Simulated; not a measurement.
## Molecular dynamics of C$_{2}$H$_{7}$As

Input:

```yaml
crystal:
  periodic: [false, false, false]
  atoms:
    - { symbol: C, position_ang: [-1.029712, 0.732686, -0.733157] }
    - { symbol: As, position_ang: [0.54368, -0.418844, -0.52352] }
    - { symbol: C, position_ang: [0.877439, -0.627204, 1.293454] }
    - { symbol: H, position_ang: [-1.871412, 0.295336, -0.200046] }
    - { symbol: H, position_ang: [-1.26949, 0.829852, -1.791983] }
    - { symbol: H, position_ang: [-0.821973, 1.72308, -0.330867] }
    - { symbol: H, position_ang: [1.506904, 0.502824, -1.414348] }
    - { symbol: H, position_ang: [-0.201359, -1.684917, 0.145758] }
    - { symbol: H, position_ang: [1.344545, -1.571341, 1.534764] }
    - { symbol: H, position_ang: [1.004579, 0.167428, 2.022845] }
basis:
  gaussian: { orbitals: def2-mTZVP }
hamiltonian:
  xc: b3lyp
md:
  timestep: 0.5
  n_steps: 200
  ensemble: nve
  temperature: 300.0
  initial_velocities: maxwell_boltzmann
  seed: 11805
```

Launched with:

```bash
$ dft run input.yaml --threads 2 --pin off --max-ram 3072MiB --backend cpu --events-out ev --progress --plain --runs-dir out
```

It starts at the highest image of a converged band. Of that band: Neighbouring images differ by up to 2.1 eV, so the band resolves the path poorly. A vibrational analysis at the climbing image gives one clearly imaginary mode, 1074i cm⁻¹: a first-order saddle point.

Output, in part (one step line in 3, the closing report, with atoms numbered from 0):

```
md step     0: t =     0.00 fs  T =   300.0 K  F+E_penalty+E_count = -63027.23102733 eV  E_kin = 0.310224 eV  conserved = -63026.92080333 eV  (27 SCF iters)
md step     3: t =     1.50 fs  T =   254.0 K  F+E_penalty+E_count = -63027.18268642 eV  E_kin = 0.262639 eV  conserved = -63026.92004722 eV  (30 SCF iters)
md step     6: t =     3.00 fs  T =   192.0 K  F+E_penalty+E_count = -63027.11811176 eV  E_kin = 0.198524 eV  conserved = -63026.91958807 eV  (24 SCF iters)
md step     9: t =     4.50 fs  T =   168.8 K  F+E_penalty+E_count = -63027.09467321 eV  E_kin = 0.174593 eV  conserved = -63026.92008035 eV  (28 SCF iters)
md step    12: t =     6.00 fs  T =   140.3 K  F+E_penalty+E_count = -63027.06497708 eV  E_kin = 0.145049 eV  conserved = -63026.91992768 eV  (24 SCF iters)
md step    15: t =     7.50 fs  T =   125.0 K  F+E_penalty+E_count = -63027.04864156 eV  E_kin = 0.129238 eV  conserved = -63026.91940386 eV  (24 SCF iters)
md step    18: t =     9.00 fs  T =   174.5 K  F+E_penalty+E_count = -63027.10049165 eV  E_kin = 0.180474 eV  conserved = -63026.92001798 eV  (24 SCF iters)
md step    21: t =    10.50 fs  T =   219.5 K  F+E_penalty+E_count = -63027.14760561 eV  E_kin = 0.226980 eV  conserved = -63026.92062574 eV  (27 SCF iters)
md step    24: t =    12.00 fs  T =   194.0 K  F+E_penalty+E_count = -63027.12050621 eV  E_kin = 0.200586 eV  conserved = -63026.91992014 eV  (30 SCF iters)
md step    27: t =    13.50 fs  T =   168.5 K  F+E_penalty+E_count = -63027.09396617 eV  E_kin = 0.174263 eV  conserved = -63026.91970337 eV  (25 SCF iters)
md step    30: t =    15.00 fs  T =   172.5 K  F+E_penalty+E_count = -63027.09844665 eV  E_kin = 0.178367 eV  conserved = -63026.92008004 eV  (30 SCF iters)
md step    33: t =    16.50 fs  T =   171.0 K  F+E_penalty+E_count = -63027.09659230 eV  E_kin = 0.176832 eV  conserved = -63026.91975984 eV  (30 SCF iters)
md step    36: t =    18.00 fs  T =   203.0 K  F+E_penalty+E_count = -63027.12914294 eV  E_kin = 0.209907 eV  conserved = -63026.91923553 eV  (25 SCF iters)
md step    39: t =    19.50 fs  T =   323.8 K  F+E_penalty+E_count = -63027.25467563 eV  E_kin = 0.334856 eV  conserved = -63026.91981999 eV  (30 SCF iters)
md step    42: t =    21.00 fs  T =   471.9 K  F+E_penalty+E_count = -63027.40832171 eV  E_kin = 0.488020 eV  conserved = -63026.92030154 eV  (30 SCF iters)
md step    45: t =    22.50 fs  T =   599.3 K  F+E_penalty+E_count = -63027.53938194 eV  E_kin = 0.619687 eV  conserved = -63026.91969541 eV  (29 SCF iters)
md step    48: t =    24.00 fs  T =   767.7 K  F+E_penalty+E_count = -63027.71370594 eV  E_kin = 0.793866 eV  conserved = -63026.91983972 eV  (30 SCF iters)
md step    51: t =    25.50 fs  T =   969.8 K  F+E_penalty+E_count = -63027.92326700 eV  E_kin = 1.002807 eV  conserved = -63026.92046015 eV  (30 SCF iters)
md step    54: t =    27.00 fs  T =  1142.2 K  F+E_penalty+E_count = -63028.10156145 eV  E_kin = 1.181083 eV  conserved = -63026.92047809 eV  (29 SCF iters)
md step    57: t =    28.50 fs  T =  1285.0 K  F+E_penalty+E_count = -63028.24928250 eV  E_kin = 1.328803 eV  conserved = -63026.92047953 eV  (30 SCF iters)
md step    60: t =    30.00 fs  T =  1393.0 K  F+E_penalty+E_count = -63028.36189782 eV  E_kin = 1.440515 eV  conserved = -63026.92138282 eV  (29 SCF iters)
md step    63: t =    31.50 fs  T =  1371.0 K  F+E_penalty+E_count = -63028.33939878 eV  E_kin = 1.417745 eV  conserved = -63026.92165390 eV  (29 SCF iters)
md step    66: t =    33.00 fs  T =  1195.5 K  F+E_penalty+E_count = -63028.15707642 eV  E_kin = 1.236274 eV  conserved = -63026.92080257 eV  (29 SCF iters)
md step    69: t =    34.50 fs  T =   962.0 K  F+E_penalty+E_count = -63027.91528466 eV  E_kin = 0.994777 eV  conserved = -63026.92050778 eV  (30 SCF iters)
md step    72: t =    36.00 fs  T =   719.6 K  F+E_penalty+E_count = -63027.66429083 eV  E_kin = 0.744124 eV  conserved = -63026.92016650 eV  (29 SCF iters)
md step    75: t =    37.50 fs  T =   515.0 K  F+E_penalty+E_count = -63027.45191389 eV  E_kin = 0.532554 eV  conserved = -63026.91935950 eV  (29 SCF iters)
md step    78: t =    39.00 fs  T =   443.6 K  F+E_penalty+E_count = -63027.37776088 eV  E_kin = 0.458735 eV  conserved = -63026.91902554 eV  (29 SCF iters)
md step    81: t =    40.50 fs  T =   540.3 K  F+E_penalty+E_count = -63027.47856559 eV  E_kin = 0.558726 eV  conserved = -63026.91984004 eV  (29 SCF iters)
md step    84: t =    42.00 fs  T =   713.2 K  F+E_penalty+E_count = -63027.65799961 eV  E_kin = 0.737493 eV  conserved = -63026.92050633 eV  (29 SCF iters)
md step    87: t =    43.50 fs  T =   883.7 K  F+E_penalty+E_count = -63027.83439202 eV  E_kin = 0.913865 eV  conserved = -63026.92052681 eV  (29 SCF iters)
md step    90: t =    45.00 fs  T =  1038.0 K  F+E_penalty+E_count = -63027.99435884 eV  E_kin = 1.073335 eV  conserved = -63026.92102431 eV  (29 SCF iters)
md step    93: t =    46.50 fs  T =  1119.6 K  F+E_penalty+E_count = -63028.07906604 eV  E_kin = 1.157718 eV  conserved = -63026.92134763 eV  (29 SCF iters)
md step    96: t =    48.00 fs  T =  1086.6 K  F+E_penalty+E_count = -63028.04464601 eV  E_kin = 1.123639 eV  conserved = -63026.92100747 eV  (30 SCF iters)
md step    99: t =    49.50 fs  T =   976.4 K  F+E_penalty+E_count = -63027.93007684 eV  E_kin = 1.009629 eV  conserved = -63026.92044791 eV  (27 SCF iters)
md step   102: t =    51.00 fs  T =   847.1 K  F+E_penalty+E_count = -63027.79648156 eV  E_kin = 0.875987 eV  conserved = -63026.92049452 eV  (29 SCF iters)
md step   105: t =    52.50 fs  T =   693.4 K  F+E_penalty+E_count = -63027.63745661 eV  E_kin = 0.717037 eV  conserved = -63026.92041933 eV  (30 SCF iters)
md step   108: t =    54.00 fs  T =   527.0 K  F+E_penalty+E_count = -63027.46456771 eV  E_kin = 0.544931 eV  conserved = -63026.91963665 eV  (30 SCF iters)
md step   111: t =    55.50 fs  T =   427.3 K  F+E_penalty+E_count = -63027.36156968 eV  E_kin = 0.441896 eV  conserved = -63026.91967360 eV  (31 SCF iters)
md step   114: t =    57.00 fs  T =   395.3 K  F+E_penalty+E_count = -63027.32888011 eV  E_kin = 0.408781 eV  conserved = -63026.92009920 eV  (30 SCF iters)
md step   117: t =    58.50 fs  T =   385.0 K  F+E_penalty+E_count = -63027.31811749 eV  E_kin = 0.398123 eV  conserved = -63026.91999452 eV  (27 SCF iters)
md step   120: t =    60.00 fs  T =   408.7 K  F+E_penalty+E_count = -63027.34234829 eV  E_kin = 0.422639 eV  conserved = -63026.91970885 eV  (30 SCF iters)
md step   123: t =    61.50 fs  T =   496.1 K  F+E_penalty+E_count = -63027.43296394 eV  E_kin = 0.512974 eV  conserved = -63026.91999034 eV  (29 SCF iters)
md step   126: t =    63.00 fs  T =   614.1 K  F+E_penalty+E_count = -63027.55524015 eV  E_kin = 0.635014 eV  conserved = -63026.92022663 eV  (30 SCF iters)
md step   129: t =    64.50 fs  T =   734.3 K  F+E_penalty+E_count = -63027.67914668 eV  E_kin = 0.759357 eV  conserved = -63026.91978967 eV  (30 SCF iters)
md step   132: t =    66.00 fs  T =   892.6 K  F+E_penalty+E_count = -63027.84296653 eV  E_kin = 0.922976 eV  conserved = -63026.91999040 eV  (30 SCF iters)
md step   135: t =    67.50 fs  T =  1067.1 K  F+E_penalty+E_count = -63028.02407372 eV  E_kin = 1.103473 eV  conserved = -63026.92060026 eV  (28 SCF iters)
md step   138: t =    69.00 fs  T =  1195.4 K  F+E_penalty+E_count = -63028.15675122 eV  E_kin = 1.236164 eV  conserved = -63026.92058677 eV  (29 SCF iters)
md step   141: t =    70.50 fs  T =  1280.3 K  F+E_penalty+E_count = -63028.24431384 eV  E_kin = 1.323883 eV  conserved = -63026.92043046 eV  (29 SCF iters)
md step   144: t =    72.00 fs  T =  1333.8 K  F+E_penalty+E_count = -63028.30029791 eV  E_kin = 1.379277 eV  conserved = -63026.92102063 eV  (29 SCF iters)
md step   147: t =    73.50 fs  T =  1291.4 K  F+E_penalty+E_count = -63028.25674599 eV  E_kin = 1.335431 eV  conserved = -63026.92131491 eV  (29 SCF iters)
md step   150: t =    75.00 fs  T =  1127.3 K  F+E_penalty+E_count = -63028.08632675 eV  E_kin = 1.165751 eV  conserved = -63026.92057587 eV  (29 SCF iters)
md step   153: t =    76.50 fs  T =   922.0 K  F+E_penalty+E_count = -63027.87383170 eV  E_kin = 0.953443 eV  conserved = -63026.92038895 eV  (29 SCF iters)
md step   156: t =    78.00 fs  T =   718.1 K  F+E_penalty+E_count = -63027.66262811 eV  E_kin = 0.742572 eV  conserved = -63026.92005569 eV  (30 SCF iters)
md step   159: t =    79.50 fs  T =   571.6 K  F+E_penalty+E_count = -63027.51029890 eV  E_kin = 0.591045 eV  conserved = -63026.91925393 eV  (30 SCF iters)
md step   162: t =    81.00 fs  T =   577.6 K  F+E_penalty+E_count = -63027.51673533 eV  E_kin = 0.597292 eV  conserved = -63026.91944379 eV  (30 SCF iters)
md step   165: t =    82.50 fs  T =   711.1 K  F+E_penalty+E_count = -63027.65603462 eV  E_kin = 0.735364 eV  conserved = -63026.92067095 eV  (30 SCF iters)
md step   168: t =    84.00 fs  T =   826.3 K  F+E_penalty+E_count = -63027.77570677 eV  E_kin = 0.854506 eV  conserved = -63026.92120050 eV  (29 SCF iters)
md step   171: t =    85.50 fs  T =   855.7 K  F+E_penalty+E_count = -63027.80549788 eV  E_kin = 0.884852 eV  conserved = -63026.92064542 eV  (29 SCF iters)
md step   174: t =    87.00 fs  T =   853.1 K  F+E_penalty+E_count = -63027.80269544 eV  E_kin = 0.882162 eV  conserved = -63026.92053350 eV  (27 SCF iters)
md step   177: t =    88.50 fs  T =   834.7 K  F+E_penalty+E_count = -63027.78389738 eV  E_kin = 0.863095 eV  conserved = -63026.92080215 eV  (30 SCF iters)
md step   180: t =    90.00 fs  T =   772.7 K  F+E_penalty+E_count = -63027.71968581 eV  E_kin = 0.799037 eV  conserved = -63026.92064861 eV  (30 SCF iters)
md step   183: t =    91.50 fs  T =   682.2 K  F+E_penalty+E_count = -63027.62583618 eV  E_kin = 0.705424 eV  conserved = -63026.92041263 eV  (31 SCF iters)
md step   186: t =    93.00 fs  T =   588.4 K  F+E_penalty+E_count = -63027.52897006 eV  E_kin = 0.608447 eV  conserved = -63026.92052265 eV  (31 SCF iters)
md step   189: t =    94.50 fs  T =   487.1 K  F+E_penalty+E_count = -63027.42394646 eV  E_kin = 0.503650 eV  conserved = -63026.92029602 eV  (31 SCF iters)
md step   192: t =    96.00 fs  T =   421.4 K  F+E_penalty+E_count = -63027.35512352 eV  E_kin = 0.435754 eV  conserved = -63026.91936986 eV  (28 SCF iters)
md step   195: t =    97.50 fs  T =   497.3 K  F+E_penalty+E_count = -63027.43389695 eV  E_kin = 0.514245 eV  conserved = -63026.91965145 eV  (31 SCF iters)
md step   198: t =    99.00 fs  T =   673.4 K  F+E_penalty+E_count = -63027.61765444 eV  E_kin = 0.696374 eV  conserved = -63026.92128000 eV  (31 SCF iters)
md step   200: t =   100.00 fs  T =   751.2 K  F+E_penalty+E_count = -63027.69832773 eV  E_kin = 0.776753 eV  conserved = -63026.92157429 eV  (27 SCF iters)
Total energy: -63027.69860931 eV, -2316.2252021838 hartree
Atom 0 at    -1.162367     0.638164    -0.938679 Å, force     0.272438     0.981488     0.189640 eV/Å
Atom 1 at     0.542233    -0.337293    -0.475333 Å, force    -1.720420    -0.760184     2.969640 eV/Å
Atom 2 at     1.060356    -0.993179     1.330589 Å, force    -0.324736     0.731536    -1.343027 eV/Å
Atom 3 at    -1.692954     0.574707     0.003817 Å, force    -0.332451     0.096879     0.101748 eV/Å
Atom 4 at    -1.709270     0.095499    -1.689658 Å, force    -0.043659    -0.487435    -0.267333 eV/Å
Atom 5 at    -1.147309     1.679742    -1.268594 Å, force     0.369298     0.011937     0.295388 eV/Å
Atom 6 at     1.622579     0.144233    -1.338823 Å, force     0.630122    -0.257713    -0.857785 eV/Å
Atom 7 at    -0.217487    -1.547322    -0.916521 Å, force     0.611981    -0.599243    -0.986859 eV/Å
Atom 8 at     0.303738    -0.691217     2.087863 Å, force     0.440735    -0.068375    -0.499947 eV/Å
Atom 9 at     2.041169    -0.567690     1.512928 Å, force     0.096692     0.351109     0.398536 eV/Å
Dipole moment:    -0.199366     0.476897    -0.583983 e Å
```

All steps were run. The conserved energy stayed within 0.18 meV per atom of its start (net change -0.077 meV per atom), so the integration is sound. The kinetic energy rose, since the run started high on the potential surface and went downhill. A run of 0.1 ps of so small a system gives no equilibrium averages. The orbitals stay closed-shell, which can raise the energy where a bond breaks towards radicals; this wasn't checked here.

Between its relaxed ends the band would form As2–H8 and break C3–H8. These pairs go: As2–H8 1.61 → 1.50 Å, C3–H8 1.90 → 2.64 Å. In the last frame they stand as after the step (other bonds may differ from the relaxed reactants and products). It ends as one piece, C2H7As. Pairs count as bonded within 1.25 times the sum of covalent radii (0.12 Å more for H–H).

Last frame:

```xyz
10
Properties=species:S:1:pos:R:3
C -1.162 0.638 -0.939
As 0.542 -0.337 -0.475
C 1.060 -0.993 1.331
H -1.693 0.575 0.004
H -1.709 0.096 -1.690
H -1.147 1.680 -1.269
H 1.623 0.144 -1.339
H -0.217 -1.547 -0.916
H 0.304 -0.691 2.088
H 2.041 -0.568 1.513
```

Time of the run: 11 min on 2 threads of Intel(R) Xeon(R) Platinum 8259CL CPU @ 2.50GHz (Skylake/Cascade Lake), with other jobs on the host, peak memory 0.22 GiB.
